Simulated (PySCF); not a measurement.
Compound: B(THF)F3, C4H8BF3O.
Bonds: B1–O2, B1–F15, B1–F16, B1–F17, O2–C3, O2–C6, C3–C4, C4–C5, C5–C6. Hydrogens: H7, H8 on C3; H9, H10 on C4; H11, H12 on C5; H13, H14 on C6.

Lines to be assigned: B 1s: 199.80 eV; C 1s: 291.78 (area 2), 293.11 (area 2) eV; O 1s: 540.33 eV; F 1s: 692.14 eV.

The calculation used PySCF, delta-SCF UKS SCAN, pcX-2 on the ionised atom, pcseg-1 elsewhere, spin-free X2C. Isolated species at its PBE0-D3(BJ)/def2-SVP geometry (one conformer only).

Task: Which carbon gives which C 1s line?

Result: 291.78 eV: C4/C5 (carbon bonded to 2 C and 2 H); 293.11 eV: C3/C6 (carbon bonded to C, O and 2 H). The listed C 1s values span 1.33 eV, from C4/C5 (bonded to 2 C and 2 H) to C3/C6 (bonded to O, C and 2 H).

Bonded neighbours of each site: B1: 3 F and O; O2: 2 C and B; C3/C6: O, C and 2 H; C4/C5: 2 C and 2 H; F15/F16/F17: B.

Task: Give the binding energy of C 1s of C4/C5 in hartree and in kJ/mol.

Result: 291.78 eV = 10.7227 Eh = 28152 kJ/mol.

Topologically equivalent atoms share the value of their first member; where this conformer doesn't relate them by symmetry, their own values could differ.

Timing: the PySCF run behind this (17 atoms in its input) needed 55 s on one thread of Arm Neoverse V2, with a peak memory of 0.82 GiB. The host was shared with other jobs.
